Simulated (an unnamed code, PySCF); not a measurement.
Series B-XY, Y = amino, computed as singlets and as triplets. Isolated molecules, 0 K electronic values unless said otherwise. One relaxed conformer stands for each flexible species; it need not be the lowest. Strings in code marks are SMILES.

Quantity: adiabatic spin-state energy, in eV. Levels without diffuse functions put anions too high.

Level 1: PBE/aug-cc-pVTZ // PBE0-D3(BJ)/def2-TZVPD (unnamed code)
Level 2: PBE0-D3(BJ)/def2-TZVPD (PySCF)
Level 3: B3LYP/6-31G* // PBE0-D3(BJ)/def2-TZVPD (PySCF)
Level 4: PBE/6-31G* // PBE0-D3(BJ)/def2-TZVPD (PySCF)

```tsv
species	level 2	level 3	level 4
`B[B-]N`: multiplicity 3 minus multiplicity 1	0.82	0.95	0.92
`[C-]#[N+][B-]N`: multiplicity 3 minus multiplicity 1	0.99	0.87	0.75
```

What does level 1 give for each?


- `B[B-]N`: multiplicity 3 minus multiplicity 1: 0.91
- `[C-]#[N+][B-]N`: multiplicity 3 minus multiplicity 1: 1.00
